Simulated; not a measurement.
Values are calculated unless marked as measured or tabulated.
All-electron atom: Hs III in [Rn] 5f14 6d4 7s1 7p1 (not the ground configuration).

Code: a radial shooting solver on a logarithmic mesh with Libxc functionals. Model: scalar-relativistic Kohn-Sham, r2SCAN, spin-unpolarised, spherical densities, finite nucleus; meta-GGA in the generalised Kohn-Sham scheme; Fermi nuclear charge, rms radius 5.97 fm (estimated from 0.836 A^(1/3) + 0.57 fm).

Energy parts (eV):
| part | energy |
|---|---|
| total | -1157274.51 |
| kinetic | 1486475.15 |
| electron-nucleus | -3041302.66 |
| Hartree | 414837.07 |
| exchange-correlation | -17284.08 |

Orbitals (lengths in bohr, moments of r in powers of bohr):
orbital  occ.  eigenvalue (eV)   <1/r>
1s          2        -174325.2   170.6
2s          2        -34919.77   40.33
2p          6        -26907.21   29.85
3s          2        -9293.767   14.51
3p          6        -7138.517   11.66
3d         10        -5721.942   10.55
4s          2        -2620.359   6.350
4p          6        -1920.390   5.277
4d         10        -1378.299   4.731
4f         14        -860.3455   4.375
5s          2        -668.3514   2.971
5p          6        -439.9741   2.469
5d         10        -246.1328   2.101
6s          2        -130.0985   1.319
6p          6         -71.5797   1.019
5f         14         -67.5525   1.632
6d          4         -26.1146  0.6972
7s          1         -25.9214  0.5190
7p          1         -15.1973  0.3809

The highest occupied level is 7p at -15.197 eV. The density falls to 0.001 e/bohr^3 at r = 4.39 bohr.

Run time: the calculation behind this took 0.2 s on one thread (processor not recorded).
